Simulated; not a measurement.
Co(GeH3)(CO)4 (C4H3CoGeO4), relaxed as a singlet with RKS r2SCAN-D4/def2-SVP, starting from the GFN2-xTB geometry. Force threshold 0.02 eV/Å.

The relaxation made no stability test and no search for a lower SCF solution.

Start:

```xyz
13

Co   -0.2802    0.3861   -0.5183
Ge    0.6667   -0.9271    1.2335
H     1.4112   -2.1622    0.7998
H    -0.3072   -1.4746    2.2431
H     1.6786   -0.2291    2.1033
C    -0.9735    1.3584   -1.8147
O    -1.4193    1.9895   -2.6526
C    -1.1743   -1.1450   -0.8517
O    -1.6769   -2.1617   -0.9630
C     1.4461    0.5004   -1.0270
O     2.5651    0.5047   -1.2432
C    -0.8253    1.4016    0.8695
O    -1.1112    1.9591    1.8213
```

| step | energy (eV) | largest force component (eV/Å) | SCF passes |
| --- | --- | --- | --- |
| 1 | -106505.0368 | 1.557 | 37 |
| 2 | -106505.2002 | 0.554 | 23 |
| 3 | -106505.2383 | 0.214 | 23 |
| 4 | -106505.2505 | 0.359 | 23 |
| 5 | -106505.2540 | 0.475 | 23 |
| 6 | -106505.2608 | 0.103 | 23 |
| 7 | -106505.2609 | 0.007 | 24 |

Force components are those of the run's own axes.

End:

```
atom   x (Å)   y (Å)   z (Å)
 Co1  -0.255   0.355  -0.473
 Ge2   0.700  -0.975   1.299
  H3   1.424  -2.196   0.706
  H4  -0.411  -1.461   2.245
  H5   1.708  -0.134   2.100
  C6  -0.956   1.333  -1.777
  O7  -1.409   1.964  -2.620
  C8  -1.135  -1.151  -0.808
  O9  -1.709  -2.122  -1.031
 C10   1.443   0.469  -0.981
 O11   2.540   0.548  -1.315
 C12  -0.794   1.358   0.889
 O13  -1.147   2.012   1.766
```

By distances, no bond broke or formed. The bond that changes most is Ge2–H4, from 1.51 to 1.54 Å (atoms count from 1).

No frequencies were taken in this run, so the end may be a saddle point.

Run time 29 s (4 threads of AMD EPYC 7R43 on a shared host).
